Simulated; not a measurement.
The fermium ion Fm2+, 98 electrons, occupied as [Hg] 5f12.5 6p5.5 (fractional occupations, a model configuration). Calculated with a radial shooting solver on a logarithmic mesh with Libxc functionals: scalar-relativistic Kohn-Sham, B86b exchange with PBE correlation, spin-polarised, spherical densities, point nucleus; open shells are filled with parallel spins first (spin-orbit coupling, left out, can overturn this in heavy ions).

Radial electron density D(r) = 4 pi r^2 rho(r):

r (bohr)  D(r) (e/bohr)   spin D(r)
0.002425          88.38  -0.0000118
0.003313          112.6   0.0000846
0.004563          134.9    0.000365
0.006234          147.7     0.00104
0.008516          146.7     0.00250
0.01173           134.7     0.00538
0.01602           129.3     0.00969
0.02189           150.0      0.0139
0.03014           189.6      0.0132
0.04118           199.1     0.00471
0.05626           168.0     0.00318
0.07748           168.5      0.0442
0.1058            197.4       0.139
0.1458            153.7       0.298
0.1991            129.5       0.468
0.272             145.3       0.287
0.3746            83.49     0.00298
0.5118            52.05       0.617
0.6992            47.36        1.44
0.9629            28.00        1.65
1.315             15.46        1.30
1.797             6.814       0.615
2.475             1.664       0.137
3.381            0.2124      0.0133
4.656           0.01190    0.000277
6.361         0.0003092  -0.0000126

D(r) has 5 maxima, at r = 0.00714, 0.0374, 0.106, 0.255, 0.568 bohr, and minima at 0.0150, 0.0660, 0.184, 0.533 bohr, inside which lie 1.81, 10.71, 30.22, 63.97 electrons.

The run behind this took 0.54 s of wall time on one thread (processor not recorded).
